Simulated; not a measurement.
Ideal-gas functions of CH₅FSeSi, SMILES `FC[SiH2][SeH]` at 500 K and 1 bar, from a frequency run at PBE0-D4/def2-TZVP.

Molar mass 143.1 g/mol, point group C1 (symmetry number 1), electronic degeneracy 1, moments of inertia 73.296, 334.17, 382.581 u Å². Harmonic wavenumbers (cm⁻¹, unscaled): 70, 127, 154, 276, 392, 475, 593, 645, 752, 794, 875, 915, 1077, 1246, 1313, 1457, 2218, 2248, 2440, 3029, 3084.

Use S(trans) = R[1.5 ln M + 2.5 ln T − 1.1517]; rotational temperatures θ = 24.2544 K / I; S(rot) = R[ln(√π/σ · √(T³/θAθBθC)) + 1.5]; for each mode x = 1.438777 ν̃/T, S = R[x/(eˣ − 1) − ln(1 − e⁻ˣ)] and H = RT x/(eˣ − 1); 1 cm⁻¹ = 0.0119627 kJ/mol; R = 8.31446 J/(mol·K).

**Question.** By hand: the entropy, in J/(mol·K).

**Answer.** Translation 181.5. Rotation: θ = 0.3309, 0.0726, 0.0634 K, giving 121.7. Vibration, mode by mode: 21.65, 16.73, 15.15, 10.45, 7.74, 6.33, 4.81, 4.27, 3.35, 3.05, 2.54, 2.32, 1.60, 1.08, 0.93, 0.66, 0.10, 0.10, 0.06, 0.01, 0.01, in all 102.9. Electronic 0.0. Sum 406.1 J/(mol·K).

**Question.** By hand: H − E and G − E in kJ/mol, counted from the electronic energy.

**Answer.** Zero-point energy ½ × 24180 × 0.0119627 = 144.6; thermal vibration 26.2; translation, rotation and pV give 4 RT = 16.6. H − E = 187.4 kJ/mol, and G − E = 187.4 − 500 × 406.1/1000 = -15.7 kJ/mol.

Vibration gives 25 % of the entropy, 38.4 J/(mol·K) of it from the modes under 150 cm⁻¹: soft modes count most, and the harmonic formula is weakest for them. The sum counts one conformer and one mirror image; others add a mixing term.

Wall times of runs on this molecule (9 atoms): PBE0-D4/def2-TZVP relaxation, 44 s; PBE0-D4/def2-TZVP vibrational analysis, 2 min. They ran on 4 threads of Arm Neoverse V1. The hosts were shared with other jobs. The program was a development build.
